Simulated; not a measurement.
trans-[Cr(NCS)2(acac)2]- (C₁₂H₁₄CrN₂O₄S₂⁻). The state is a quartet with charge -1. Geometry PBE-D4/def2-SVP.

```tsv
atom	x (Å)	y (Å)	z (Å)
C1	-2.4566	1.2498	1.5542
C2	2.4527	-1.2561	-1.5412
C3	0.1268	2.3602	-1.7142
C4	0.6864	3.7505	-1.9406
C5	-0.7516	1.7970	-2.6684
C6	-1.3290	0.5120	-2.5485
C7	-2.2570	0.0040	-3.6340
C8	-0.1303	-2.3565	1.7140
C9	-0.6939	-3.7448	1.9428
C10	0.7532	-1.7960	2.6650
C11	1.3306	-0.5109	2.5452
C12	2.2682	-0.0079	3.6246
Cr13	-0.0029	0.0024	0.0007
N14	-1.5323	0.7812	0.9564
N15	1.5268	-0.7776	-0.9538
O16	0.5125	1.7972	-0.6374
O17	-1.1420	-0.2984	-1.5824
O18	-0.5188	-1.7921	0.6390
O19	1.1377	0.3025	1.5828
S20	-3.7117	1.8863	2.3629
S21	3.7097	-1.9050	-2.3370
H22	0.3450	4.2020	-2.8908
H23	0.3880	4.4038	-1.0950
H24	1.7945	3.7020	-1.9320
H25	-1.0003	2.3938	-3.5563
H26	-2.4061	0.7361	-4.4495
H27	-3.2379	-0.2513	-3.1832
H28	-1.8435	-0.9358	-4.0542
H29	-0.3344	-4.2054	2.8819
H30	-1.8017	-3.6884	1.9607
H31	-0.4202	-4.3935	1.0856
H32	1.0056	-2.3947	3.5506
H33	2.3986	-0.7304	4.4518
H34	1.8777	0.9488	4.0280
H35	3.2563	0.2150	3.1720
```

Single mean-field runs in def2-TZVP are fitted with def2-universal-jkfit. No other spin state of charge -1 was run.

Question: Estimate the α-spin orbital energies around the gap (eV) with PBE-D4/def2-SVP, PBE-D4/def2-TZVP, r2SCAN-D4/def2-TZVP, PBE0-D4/def2-SVP, PBE0-D4/def2-TZVP.

Answer: 
```
orbital  PBE-D4/def2-SVP  PBE-D4/def2-TZVP  r2SCAN-D4/def2-TZVP  PBE0-D4/def2-SVP  PBE0-D4/def2-TZVP
 HOMO−5            -2.00             -2.24                -2.66             -3.78              -3.94
 HOMO−4            -1.81             -2.12                -2.54             -3.47              -3.60
 HOMO−3            -1.80             -2.11                -2.33             -2.91              -3.17
 HOMO−2            -1.80             -1.89                -2.33             -2.91              -3.16
 HOMO−1            -1.28             -1.50                -1.89             -2.69              -2.91
   HOMO            -1.18             -1.37                -1.84             -2.67              -2.90
   LUMO             0.90              0.65                 0.77              1.69               1.50
 LUMO+1             1.03              0.77                 0.83              1.73               1.52
 LUMO+2             1.32              1.22                 1.44              2.31               2.44
 LUMO+3             1.45              1.31                 1.53              2.50               2.59
 LUMO+4             3.08              2.60                 3.26              3.81               3.31
 LUMO+5             3.57              2.95                 3.46              4.40               3.71
 β HOMO            -1.75             -2.06                -2.29             -2.84              -3.11
 β LUMO             0.15             -0.05                 0.19              1.06               0.92
```

Wall-clock times with 35 atoms in the input: PBE-D4/def2-SVP single point, 5.5 s; PBE0-D4/def2-SVP single point, 8.5 s; PBE-D4/def2-TZVP single point, 10 s; r2SCAN-D4/def2-TZVP single point, 12 s; PBE0-D4/def2-TZVP single point, 12 s. They ran on one NVIDIA H100 GPU, with 4 threads of AMD EPYC 7R13. Launch command: `dft run in.yaml --threads 4 --pin off --events-out ev --progress --plain --max-ram 41984MiB --backend cuda --devices 0, --max-vram 37GiB`. Each time covers all that its run computed. The hosts and some GPUs were shared, and the program was a development build.
